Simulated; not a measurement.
Kinetic energies: the exact non-interacting value of the Kohn-Sham orbitals and orbital-free approximations, as 100 (|E| - |E exact|)/|E exact|, negative where the magnitude is too small. Species: Rn3+ [Hg] 6p3; Xe3+ [Kr] 4d10 5s2 5p3; W72+ [He]; Lu3+ [Xe] 4f14; Zn+ [Ar] 3d10 4s1. Method: non-relativistic Kohn-Sham, exchange-only B88, spin-polarised, spherical densities, point nucleus; computed with a radial shooting solver on a logarithmic mesh with Libxc functionals. Every spin shell is full or empty, so the densities are truly spherical. Functionals are evaluated on that one density, not self-consistently.

functional,Rn3+,Xe3+,W72+,Lu3+,Zn+
exact (hartree),21864.7,7229.90,5429.47,13851.2,1777.80
Thomas-Fermi,-4.50,-5.19,-8.26,-4.86,-6.36
von Weizsacker,-65.45,-59.46,0.00,-63.09,-50.64
TF + vW,+30.05,+35.35,+91.74,+32.04,+43.00
TF + vW/9,-0.66,-0.69,+2.85,-0.76,-0.88
TF + vW/5,+2.41,+2.92,+11.74,+2.52,+3.51
LC94,+0.04,+0.05,+2.33,-0.05,-0.11
revAPBEK,+0.19,+0.27,+3.07,+0.13,+0.22
Perdew 92,-0.65,-0.68,+2.87,-0.75,-0.86
LKT,+15.50,+18.63,+62.74,+16.61,+23.34
DePristo-Kress,-0.19,-0.12,+3.05,-0.25,-0.20

Cost: 5 timed runs behind this needed 0.05 to 0.28 s of wall time each (median 0.21 s), on one thread (processor not recorded).
